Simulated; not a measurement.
Computed with an electronic-structure code on PBE0-D4/def2-TZVP structures; ΔE is electronic, products minus reactants. CBS: MP2 limit from def2 TZ/QZ plus the TZ coupled-cluster correction, frozen cores. This one scheme is used for every species. def2 core potentials past Kr. For I, In outer-core shells are correlated without core-valence functions, which leaves a few kJ/mol of doubt a bond.

`C#[C][In]([CH3])[I]` + `C#C` → `C#[C][In]([CH3])[C]#C` + HI  (formal exchange of groups at the In–I bond)

| species | MP2/def2-QZVPP energy (Eh) |
| --- | --- |
| `C#[C][In]([CH3])[I]` | -603.49890 |
| `C#C` | -77.18337 |
| `C#[C][In]([CH3])[C]#C` | -382.71067 |
| HI | -297.92187 |

Q: Work out ΔE.

A: ΔE = (-382.71067) + (-297.92187) − (-603.49890) − (-77.18337) = 0.04973 Eh = +130.6 kJ/mol. CCSD(T)/CBS gives +128.9 kJ/mol.

Largest T1 diagnostic among the species: 0.014.

From PBE to PBE0 (25 % exact exchange), in def2-TZVPP and without D4, ΔE moves by +3.6 kJ/mol. Leaving LDA and LC-ωPBE aside and taking each functional with its dispersion term where it has one, the values, not all of them listed here, spread over 12.8 kJ/mol, from B97M-V to BHLYP-D4.

Wall times of runs on species here (2 to 11 atoms): PBE0-D4/def2-TZVPP single point (4 runs), 0.35 to 3.9 s each; CCSD(T)/def2-TZVPP single point (4 runs), 0.8 s to 6.4 min each. They ran on 2 to 4 threads of AMD EPYC 7B13 or Arm Neoverse V2 (where recorded). Some hosts were shared with other jobs. The program was a development build.
